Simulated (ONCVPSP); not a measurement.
**Transferability test, ONCV potential for Am**

| Property | Result |
| --- | --- |
| Element | americium |
| Generator | ONCVPSP 4.0.1 |
| Type | optimised norm-conserving Vanderbilt (ONCV) |
| Functional | PBEsol |
| Relativity | scalar-relativistic |
| Frozen core | [Xe] 4f14 |
| Valence charge | 27 |
| Reference configuration | 5d10 5f7 6s2 6p6 7s2 |
| Partial waves | 6s+7s: rc 2.50 bohr, ncon 4, nbas 8, qcut 4.1 1/bohr, 2 projectors; 6p: rc 2.60 bohr, ncon 4, nbas 7, qcut 5.8 1/bohr, 1 projector; 5d: rc 0.80 bohr, ncon 4, nbas 7, qcut 13.1 1/bohr, 2 projectors, debl 2.5 Ha; 5f: rc 1.30 bohr, ncon 4, nbas 8, qcut 15.2 1/bohr, 2 projectors, debl 2.1 Ha |
| Local potential | polynomial inside 0.65 bohr (lpopt 3, dvloc0 4 Ha) |
| Core correction | Teter function, fcfact 3.25, rcfact 1.05 |

In the d channel the program set the typed energies aside and used -4.084, 0.250 Ha.

Energies are relative to the spin-unpolarised reference configuration 5d10 5f7 6s2 6p6 7s2; without spin polarisation the order of configurations can differ from experiment. Not all tests gave a result: 1 of 4 tests not solved or not reliable.

```csv
valence configuration,charge,ΔE all-electron (eV),error AE − PS (meV)
5d10 5f7 6s2 6p6 7s1,+1,6.419,-4.9
5d10 5f7 6s2 6p6 7s0,+2,18.220,-12
5d9 5f7 6s2 6p6 7s2,+1,117.912,+21
```

Note: ghosts flagged at negative energy: s at -614.6 eV, s at -6.7 eV, p at -473.0 eV; no localised positive-energy state flagged. A true bound ghost makes a file unfit for plane-wave use.

The ONCVPSP run behind this took 7.2 s (wall time) on one thread (processor not recorded).
